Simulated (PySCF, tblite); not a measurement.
Isomers of C6H10F2SSi. Level: GFN2-xTB in tblite, geometry and Hessian alike; calculated harmonic values, unscaled, isolated species. Errors from tens to a few hundred cm⁻¹ against measured bands are possible. Modes of hydrogen on silicon can be 10 to 20 % off. One conformer each.

Electronic energies: PBE0/pcSseg-1 single points on the GFN2-xTB geometries (PySCF, gas phase).

| SMILES | electronic energy, lowest = 0 (kJ/mol) |
| --- | --- |
| CS[Si@@H]1CCC=C(F)[C@H]1F | 0.0 |
| FC(F)[C@@H]1CC(=S)CC[SiH2]1 | 17.8 |
| CS[SiH2][C@H]1CC=C1C(F)F | 86.2 |
| CS[Si@@H]1CCC=C(F)[C@@H]1F | 7.8 |

**Question.** How do GFN2-xTB zero-point energies change the relative energies?

**Answer.** 
| SMILES | ZPE (kJ/mol) | of it from modes above 1550 cm⁻¹ | electronic (kJ/mol) | with ZPE, lowest = 0 (kJ/mol) | lowest mode (cm⁻¹) | rings |
| --- | --- | --- | --- | --- | --- | --- |
| CS[Si@@H]1CCC=C(F)[C@H]1F | 383.8 | 186.2 | 0.0 | 0.0 | 27 | 1 |
| CS[Si@@H]1CCC=C(F)[C@@H]1F | 384.5 | 186.1 | 7.8 | 8.5 | 44 | 1 |
| FC(F)[C@@H]1CC(=S)CC[SiH2]1 | 383.4 | 168.9 | 17.8 | 17.5 | 43 | 1 |
| CS[SiH2][C@H]1CC=C1C(F)F | 373.7 | 181.7 | 86.2 | 76.2 | 26 | 1 |

The zero-point energies span 10.8 kJ/mol, from `CS[SiH2][C@H]1CC=C1C(F)F` to `CS[Si@@H]1CCC=C(F)[C@@H]1F`. The order is unchanged.

**Question.** And how do the electronic energies of GFN2-xTB itself compare?

**Answer.** `CS[Si@@H]1CCC=C(F)[C@H]1F` 0.0; `CS[Si@@H]1CCC=C(F)[C@@H]1F` 5.0; `FC(F)[C@@H]1CC(=S)CC[SiH2]1` 1.0; `CS[SiH2][C@H]1CC=C1C(F)F` 44.1 kJ/mol, lowest = 0. Against the energies above, taken from the same isomer `CS[Si@@H]1CCC=C(F)[C@H]1F`, the largest difference is 42.1 kJ/mol.

**Question.** What do entropy and thermal enthalpy add at 298.15 K and 1 bar (rigid rotor, harmonic oscillator, one conformer each)?

**Answer.** 
```
                     SMILES  point group  symmetry number  S (J/(mol K))  H − H(0) (kJ/mol)  ZPE + H − H(0) − TS (kJ/mol)
  CS[Si@@H]1CCC=C(F)[C@H]1F           C1                1          468.2              34.62                         278.8
 CS[Si@@H]1CCC=C(F)[C@@H]1F           C1                1          460.3              34.23                         281.5
FC(F)[C@@H]1CC(=S)CC[SiH2]1           C1                1          435.9              31.18                         284.6
   CS[SiH2][C@H]1CC=C1C(F)F           C1                1          489.2              35.90                         263.8
```

Wall time of the runs with 20 atoms in the input: PBE0/pcSseg-1 NMR shielding in PySCF (4 runs), 80 s to 2 min each. They ran on one thread of Arm Neoverse N1 or Intel Xeon. The hosts were shared with other jobs.
